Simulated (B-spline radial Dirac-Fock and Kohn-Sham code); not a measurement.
**Auger decay of the 4s hole in Cf²⁺**

System: Cf²⁺ in the configuration [Rn] 5f10.

Calculated with a radial atomic solver, using one-electron (LDA, Dirac) transition rates at Dirac-Fock energies. Kinetic energies are configuration averages from the vacuum level; the two-hole energies are estimated from single-hole states.

| transition | kinetic energy (eV) | width (meV) | share (%) |
| --- | --- | --- | --- |
| N1-N2O4 | 9.51 | 1310 | 8.5 |
| N1-N2O5 | 22.13 | 2180 | 14.1 |
| N1-N3O1 | 58.33 | 792 | 5.1 |
| N1-N3O2 | 137.8 | 984 | 6.4 |
| N1-N2O6 | 151.2 | 677 | 4.4 |
| N1-N2O7 | 153.0 | 738 | 4.8 |
| N1-N3O3 | 223.5 | 756 | 4.9 |
| N1-N3O4 | 342.3 | 636 | 4.1 |
| N1-N3O5 | 355.5 | 787 | 5.1 |
| N1-N4O1 | 358.9 | 341 | 2.2 |
| N1-N5O1 | 418.8 | 470 | 3.0 |
| N1-N6N7 | 701.0 | 330 | 2.1 |
| N1-N7N7 | 718.1 | 293 | 1.9 |
| N1-N6O1 | 816.6 | 406 | 2.6 |
| N1-N7O1 | 832.5 | 524 | 3.4 |
| N1-N6O3 | 981.6 | 289 | 1.9 |

Coster-Kronig rates are the weakest part of this model and often come out 1.5 to 2.5 times too large. Channels within a few eV of threshold rest on estimated energies and may be closed in reality. The listed channels hold 74 % of the non-radiative rate. Summed by principal shells, of 15.5 eV in all: NNO 80.5 %, NNP 8.6 %, NNN 7.3 %, NOO 3.1 %, NOP 0.5 %.
